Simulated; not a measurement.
Program: an electronic-structure code. Geometries: PBE0-D4/def2-TZVP. ΔE: electronic, gas phase. CCSD(T)/CBS adds triple-zeta CCSD(T) − MP2 to the extrapolated MP2 energy (def2 sets, frozen cores). DFT in def2-TZVPP. B3LYP here is the variant with VWN-RPA as its local correlation; programs differ in this. Each species was taken in one conformer, which may not be the lowest.

Consider the cleavage of the Si–Si bond: `Cl[SiH2][SiH]1CC1` + `CN[SiH2]O` → `CN([SiH2]O)[SiH2]Cl` + `C1C[SiH2]1`.

```json
{"level": "PBE-D4", "ΔE (kJ/mol)": "-38.8", "difference from CCSD(T)/CBS": "19.4"}
{"level": "r2SCAN-D4", "ΔE (kJ/mol)": "-52.5", "difference from CCSD(T)/CBS": "5.7"}
{"level": "PBE0-D4", "ΔE (kJ/mol)": "-45.0", "difference from CCSD(T)/CBS": "13.2"}
{"level": "B3LYP-D4", "ΔE (kJ/mol)": "-57.0", "difference from CCSD(T)/CBS": "1.2"}
{"level": "ωB97X-V", "ΔE (kJ/mol)": "-56.9", "difference from CCSD(T)/CBS": "1.3"}
{"level": "ωB97M-V", "ΔE (kJ/mol)": "-62.9", "difference from CCSD(T)/CBS": "-4.7"}
{"level": "B2PLYP", "ΔE (kJ/mol)": "-56.7", "difference from CCSD(T)/CBS": "1.5"}
{"level": "PBE", "ΔE (kJ/mol)": "-34.2", "difference from CCSD(T)/CBS": "24.0"}
{"level": "r2SCAN", "ΔE (kJ/mol)": "-51.4", "difference from CCSD(T)/CBS": "6.8"}
{"level": "PBE0", "ΔE (kJ/mol)": "-41.2", "difference from CCSD(T)/CBS": "17.0"}
{"level": "B3LYP", "ΔE (kJ/mol)": "-49.7", "difference from CCSD(T)/CBS": "8.5"}
{"level": "HF/def2-TZVPP", "ΔE (kJ/mol)": "-67.5", "difference from CCSD(T)/CBS": "-9.3"}
{"level": "MP2/def2-TZVPP", "ΔE (kJ/mol)": "-64.7", "difference from CCSD(T)/CBS": "-6.5"}
{"level": "SCS-MP2/def2-TZVPP", "ΔE (kJ/mol)": "-65.6", "difference from CCSD(T)/CBS": "-7.4"}
{"level": "CCSD/def2-TZVPP", "ΔE (kJ/mol)": "-60.4", "difference from CCSD(T)/CBS": "-2.2"}
{"level": "CCSD(T)/def2-TZVPP", "ΔE (kJ/mol)": "-59.0", "difference from CCSD(T)/CBS": "-0.8"}
{"level": "HF/def2-QZVPP", "ΔE (kJ/mol)": "-68.9", "difference from CCSD(T)/CBS": "-10.7"}
{"level": "MP2/def2-QZVPP", "ΔE (kJ/mol)": "-64.7", "difference from CCSD(T)/CBS": "-6.5"}
{"level": "SCS-MP2/def2-QZVPP", "ΔE (kJ/mol)": "-65.5", "difference from CCSD(T)/CBS": "-7.3"}
{"level": "HF/CBS(def2)", "ΔE (kJ/mol)": "-69.0", "difference from CCSD(T)/CBS": "-10.8"}
{"level": "MP2/CBS(def2)", "ΔE (kJ/mol)": "-63.9", "difference from CCSD(T)/CBS": "-5.7"}
{"level": "CCSD/CBS(def2)", "ΔE (kJ/mol)": "-59.6", "difference from CCSD(T)/CBS": "-1.4"}
{"level": "CCSD(T)/CBS", "ΔE (kJ/mol)": "-58.2", "difference from CCSD(T)/CBS": "0"}
```

Largest T1 diagnostic among the species: 0.011.

The D4 term adds −7.3 kJ/mol with B3LYP and −3.8 kJ/mol with PBE0; it sums over pairs of atoms, weighted by their polarisabilities, and B3LYP, whose exchange is more repulsive, gets the larger term. From PBE to PBE0 (25 % exact exchange), in def2-TZVPP and without D4, ΔE moves by −7.0 kJ/mol.

CCSD(T)/CBS has its own doubt, a few kJ/mol and more with outer-core shells, so smaller differences from it don't rank the levels.

Wall times of runs on species here (9 to 14 atoms): PBE-D4/def2-TZVPP single point (4 runs), 1.8 to 3.7 s each on 2 to 4 threads, plus one NVIDIA H100 GPU for one of the runs; B3LYP-D4/def2-TZVPP single point (4 runs), 3.6 to 4.7 s each on 2 to 4 threads, plus one NVIDIA H100 GPU for one of the runs; wB97X-V/def2-TZVPP single point (4 runs), 4.4 to 9 s each on 2 to 4 threads, plus one NVIDIA H100 GPU for one of the runs; B97M-V/def2-TZVPP single point (2 runs), 7 to 11 s each on 2 threads; PBE0-D4/def2-TZVP relaxation (4 runs), 15 to 75 s each on 2 to 4 threads, plus one NVIDIA H100 GPU for one of the runs; PBE0-D4/def2-TZVP vibrational analysis (2 runs), 1.8 to 2.4 min each on 2 threads. They ran on various AMD EPYC, Arm Neoverse and Intel Xeon processors. The hosts and some GPUs were shared, so the times are rough. The program was a development build.
